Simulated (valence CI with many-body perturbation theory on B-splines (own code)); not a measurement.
## Forbidden lines of Cn LXXIV

Computed by valence CI with perturbative core correlation (CI+MBPT): three valence electrons over a frozen Dirac-Fock core [Kr], a basis of 9 s, 9 p, 10 d, 8 f, 5 g, 3 h, 1 i functions for each j, with the one-electron correlation potential Σ1 (screened to all orders), the two-electron term Σ2, the three-electron term Σ3, Breit, model QED; selected single and double excitations, second order for the rest (own B-spline code, finite nucleus).

No measured spectrum was set against this ion. As an estimate, large intervals hold to a few tenths of a per cent, small ones and those within an open d or f shell to about a per cent. The list stops below the first excitations out of the core. Only levels of the ground parity were solved; by the run's estimate the other parity begins above the list, which can be wrong where configurations are misplaced. The start configuration was taken from a lighter ion of the sequence.

Lines 1 to 9 of 9 in falling wavelength, among levels below 2024700 cm⁻¹, chosen from the decays that carry over 1 % of a level's rate. Wavelengths and rates use the calculated energies. Electric multipoles are in the length gauge, E1 and E2 with the static RPA response of the core. Weak lines are less certain than strong ones. Lines between different terms over intervals too small for the method are left out, as are lines whose strength nearly cancels. The highest levels of a list are the least certain. Branching is blank where the lifetime is uncertain.

Levels are named by their leading jj configuration (3d3/2^4 stands for four electrons in 3d with j = 3/2), which in mixed levels can hold well under half, so a name can repeat and another be missing. Letters in brackets count levels of one name in rising energy.

```tsv
λ vac (nm)	Upper	Lower	Type	A (s⁻¹)	Branch %
176.5	(4d3/2^2 4d5/2) J=9/2	(4d3/2^2 4d5/2) J=5/2 [a]	E2	1.78e-04	
161.9	(4d3/2^2 4d5/2) J=7/2	(4d3/2^2 4d5/2) J=5/2 [a]	M1	2.06e+03	2.5
8.052	(4d3/2^2 4d5/2) J=5/2 [a]	(4d3/2^3) J=3/2	M1	3.94e+07	100.0
7.864	(4d3/2^2 4d5/2) J=3/2	(4d3/2^3) J=3/2	M1	3.04e+07	99.8
7.670	(4d3/2^2 4d5/2) J=7/2	(4d3/2^3) J=3/2	E2	8.11e+04	97.5
7.669	(4d3/2^2 4d5/2) J=1/2	(4d3/2^3) J=3/2	M1	1.11e+07	98.3
7.669	(4d3/2^2 4d5/2) J=1/2	(4d3/2^3) J=3/2	E2	1.86e+05	1.7
6.927	(4d3/2^2 4d5/2) J=5/2 [b]	(4d3/2^3) J=3/2	M1	2.12e+06	96.2
6.927	(4d3/2^2 4d5/2) J=5/2 [b]	(4d3/2^3) J=3/2	E2	6.96e+04	3.2
```

The run behind this took 53 s of wall time on one thread of Arm Neoverse V1. The host was shared, so the time is rough.
